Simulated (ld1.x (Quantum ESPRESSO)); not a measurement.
# LDA (PZ) ultrasoft dataset for Au (Z = 79), scalar-relativistic all-electron reference.

ld1.x (Quantum ESPRESSO) 7.5 input, shortened:

```
&input
   title='Au', zed=79., rel=1, dft='PZ', iswitch=3,
   config='[Xe] 4f14 5d10 6s1 6p0'
 /
 &inputp
   pseudotype=3, tm=.true., lloc=-1, rcloc=1.45,
   nlcc=.true.
 /
6
6S  1  0   1.00   0.00  1.75  1.95  0.0
6S  1  0   0.00   2.65  1.75  1.95  0.0
6P  2  1   0.00   0.00  3.45  3.85  0.0
6P  2  1   0.00   0.40  3.45  3.85  0.0
5D  3  2  10.00   0.00  2.25  2.45  0.0
5D  3  2   0.00   2.90  2.25  2.45  0.0
 &test
   configts(1)='5d10 6s1 6p0'
 /
```

All-electron outer shells of the reference configuration (LDA (PZ), scalar-relativistic, ld1.x):

```tsv
shell	level (eV)	outermost node (bohr)	outermost maximum (bohr)
4f	-81.59	–	0.37
5p	-60.06	0.52	0.96
5d	-7.12	0.56	1.21
6s	-6.09	1.11	2.32
6p	-0.89	1.32	3.51
```

**Question.** Does this generation succeed?

**Answer.** No. ld1.x (Quantum ESPRESSO) 7.5 stopped with "run_pseudo: Errors in PS-KS equation": the pseudo-atom solver did not find the valence states with the expected number of nodes, which is the usual sign of a ghost state. Before that it printed "Warning: n=1, l=0 expected 0 nodes, found 1".

The calculation behind this lasted 0.73 s of wall time on one thread (processor not recorded).
